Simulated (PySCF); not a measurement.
Here is a job for PySCF.
```python
from pyscf import gto, scf, dft

mol = gto.M(
    atom='''
N     0.914066   -0.957253    0.861916
C    -0.034507   -0.356821    0.267873
N    -1.312905   -0.740355    0.396728
S     0.293853    1.030757   -0.746178
H     1.849789   -0.599573    0.739589
H    -1.520321   -1.567693    0.928688
H    -2.032198   -0.300667   -0.147177
''',
    basis='6-31g**',
    charge=0,
    spin=1,
    verbose=4,
)

mf = dft.UKS(mol)
mf.xc = 'wb97x'
mf.kernel()
```

**Question.** What does this run give for the nuclear repulsion energy, number of basis functions, dipole moment, total energy, Mulliken (on the basis functions themselves) charges in atom order?

**Answer.** 
| Item | Result |
|---|---|
| nuclear repulsion energy | 148.1040 Eh |
| number of basis functions | 75 |
| dipole moment | 2.00 D |
| total energy | -547.4939 Eh |
| Mulliken (on the basis functions themselves) charges in atom order | N1 -0.51, C2 0.24, N3 -0.58, S4 0.00, H5 0.25, H6 0.30, H7 0.29 |

These values belong to the state on which the SCF converged, which isn't shown to be the lowest.
